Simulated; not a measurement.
Molecule: C5H11O (charge 0, doublet). It need not be the lowest isomer of its formula. SMILES: [C@@H](C)(O)CC[CH2]
Coordinates optimised at B3LYP-D3(BJ)/def2-TZVP:
```xyz
17

C     -2.7709    -0.5215    -0.3973
C     -1.5723     0.0597     0.2560
C     -0.2921    -0.1005    -0.5660
C      0.9471     0.4499     0.1219
C      2.1850     0.3614    -0.7596
O      1.1223    -0.3025     1.3283
H     -3.7667    -0.2141    -0.1089
H     -2.6794    -1.3651    -1.0691
H     -1.4071    -0.4081     1.2377
H     -1.7413     1.1216     0.4721
H     -0.4097     0.4043    -1.5287
H     -0.1237    -1.1610    -0.7791
H      0.7653     1.5036     0.3792
H      3.0647     0.7486    -0.2389
H      2.0558     0.9463    -1.6727
H      2.3801    -0.6768    -1.0349
H      1.9026     0.0269     1.7863
```
Charge 0, spin multiplicity 2.

Property: atomisation energy (electronic, to ground-state atoms), in eV. Cores are frozen in the correlated levels unless marked. UHF or UKS for open shells. No spin-orbit coupling. Non-relativistic. The coupled-cluster limit lacks core correlation, which all-electron functionals hold. CBS marks a two-point X^-3 extrapolation of the correlation energy; Hartree-Fock from the larger set. The bracket is a focal-point correction in the basis named.

```json
[
 {"level": "HF/6-31G", "program": "unnamed code", "atomisation energy (eV)": "48.81"},
 {"level": "HF/cc-pVDZ", "program": "unnamed code", "atomisation energy (eV)": "50.65"}
]
```

Question: Estimate the value at RI-MP2/CBS(cc-pVTZ,cc-pVQZ)+[CCSD(T)-MP2]/cc-pVTZ as computed with an electronic-structure code.

Answer: 68.87 eV, so HF/cc-pVDZ differs from it by -18.22 eV.
